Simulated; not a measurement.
`BB(C)C` + H₂O → `BB(C)O` + CH₄  (formal hydrolysis of a B–C bond)

Program: an electronic-structure code. Geometries: PBE0-D4/def2-TZVP. ΔE: electronic, gas phase. CBS: MP2 limit from def2 TZ/QZ plus the TZ coupled-cluster correction, frozen cores. This one scheme is used for every species. DFT in def2-TZVPP. HSE06 is defined as in plane-wave codes. Each species was taken in one conformer, which may not be the lowest.

`BB(C)C`:

Cartesian coordinates in Å:
```
B -1.505 0.672 0.682
B -0.111 0.050 0.050
C 0.002 -1.476 -0.319
C 1.145 0.964 -0.201
H -1.743 0.650 1.860
H -2.352 1.178 -0.004
H -0.938 -1.997 -0.511
H 0.449 -1.956 0.565
H 0.695 -1.663 -1.145
H 1.069 1.277 -1.254
H 2.090 0.420 -0.115
H 1.200 1.880 0.390
```

H₂O:

Z-matrix (Å, degrees):
```
O
H 1 0.960
H 1 0.960 2 105.1
```

`BB(C)O`:

Z-matrix (Å, degrees):
```
C
B 1 1.575
H 1 1.093 2 113.8
H 1 1.094 2 111.5 3 123.7
H 1 1.097 2 108.5 3 -118.0
O 2 1.367 1 115.8 3 -144.8
B 2 1.681 1 118.7 3 36.1
H 6 0.959 2 114.4 1 -178.3
H 7 1.201 2 121.9 1 -90.6
H 7 1.200 2 122.5 1 85.1
```

CH₄:

Cartesian coordinates in Å:
```
C 0.000 0.000 0.000
H -1.011 -0.025 0.406
H 0.681 0.411 0.745
H 0.018 0.625 -0.892
H 0.312 -1.011 -0.259
```

Q: Is it downhill or uphill in electronic energy at CCSD(T)/CBS, and by how much? (Best estimate.)

A: The calculation gave: Downhill: ΔE = -124.5 kJ/mol.

Q: What do these levels give: HSE06-D4, revPBE, BLYP, r2SCAN, HSE06, BHLYP, LC-ωPBE, HF/def2-SVP, CCSD/def2-TZVPP, HF/def2-QZVPP, MP2/CBS(def2), CCSD/CBS(def2)? (Estimate.)

A: The calculation gave: HSE06-D4 -124.1, revPBE -126.7, BLYP -136.1, r2SCAN -129.4, HSE06 -126.0, BHLYP -135.6, LC-ωPBE -128.3, HF/def2-SVP -151.1, CCSD/def2-TZVPP -129.8, HF/def2-QZVPP -137.6, MP2/CBS(def2) -123.8, CCSD/CBS(def2) -124.4 kJ/mol.

Largest T1 diagnostic among the species: 0.012.

The D4 term adds +3.7 kJ/mol with B3LYP and +2.1 kJ/mol with PBE0; it sums over pairs of atoms, weighted by their polarisabilities, and B3LYP, whose exchange is more repulsive, gets the larger term. At CCSD(T), def2-SVP lies −28.9 kJ/mol from the extrapolated value and def2-TZVPP −5.5 kJ/mol.

B3LYP here is the variant with VWN-RPA as its local correlation; programs differ in this.

Wall-clock times of runs on species here (3 to 12 atoms): PBE0-D4/def2-TZVPP single point (4 runs), 0.2 to 2.7 s each; CCSD(T)/def2-SVP single point (4 runs), 0.15 to 3.4 s each; CCSD(T)/def2-QZVPP single point (2 runs), 1.4 to 4.8 s each; PBE0-D4/def2-TZVP relaxation (4 runs), 0.8 to 57 s each; CCSD(T)/def2-TZVPP single point (4 runs), 0.3 s to 5.7 min each; PBE0-D4/def2-TZVP vibrational analysis (4 runs), 0.8 s to 2.4 min each. They ran on 2 threads of Arm Neoverse V1 or Arm Neoverse V2 (where recorded). Some hosts were shared, and the program was a development build.
